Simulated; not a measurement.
```yaml
crystal:
  periodic: [false, false, false]
  atoms:
    - {symbol: Cu, position_ang: [-0.036664, 0.035074, -0.123268]}
    - {symbol: O, position_ang: [1.208307, -1.000816, -0.572044]}
    - {symbol: O, position_ang: [-1.171643, 0.965752, 0.695312]}
basis:
  gaussian: {orbitals: def2-TZVPD, initial_orbitals: start.molden}
total_charge: -1
hamiltonian: {xc: pbe}
correlation: {method: rpa, frozen_orbitals: {Cu: 9, O: 1}}
scf: {omitted_lower_state_checks: [starts]}
```

The file start.molden holds the orbitals of an earlier run on this structure, at another level or in another basis.

```sh
$ dft run in.yaml --threads 4 --pin off --events-out ev --progress --plain --max-ram 3916MiB
```

Shortened log:

```
Functional definition: PBE
968 factors; integrals over basis functions are off by at most 7.4e-4 eV
mean field evaluation 1: about -48724.7521 eV, gradient 1.0e1 eV
mean field evaluation 2: about -48724.9216 eV, gradient 2.8e-1 eV
mean field evaluation 4: about -48724.9179 eV, gradient 9.0e-4 eV
mean field evaluation 8: about -48724.9179 eV, gradient 1.4e-6 eV
mean field -48724.91792720 eV, -1790.6077068891 hartree, gradient 1.4e-6 eV, S^2 0.000000; 0 other end points of the search recorded, 0 dependent functions left out; unrestricted orbitals would lower it
mean field evaluation 16: about -48671.5440 eV, gradient 1.6e0 eV
11 core orbitals not correlated: weight in the atoms' cores, before any rotation towards them, 1.000 or more for the frozen orbitals, at most 0.000 for the correlated occupied ones
reference -48665.20644402 eV, -1788.4133503560 hartree; 12, 12 occupied and 105, 105 virtual orbitals, 968 factors
Error: the energy between an occupied orbital and the lowest state that it is excited into in its spin channel is -0.6029 eV and must be positive: a state without a gap has no random-phase energy
```

Question: Can the result of this run be used?

Answer: No. The run stopped with an error. The reference has no gap: an occupied orbital lies above an empty one, and the correlation energy can't be formed.

Time and hardware: the run behind this (3 atoms in its input) lasted 3.7 s of wall time on 4 threads of Arm Neoverse V1. The host was shared, and the program was a development build.
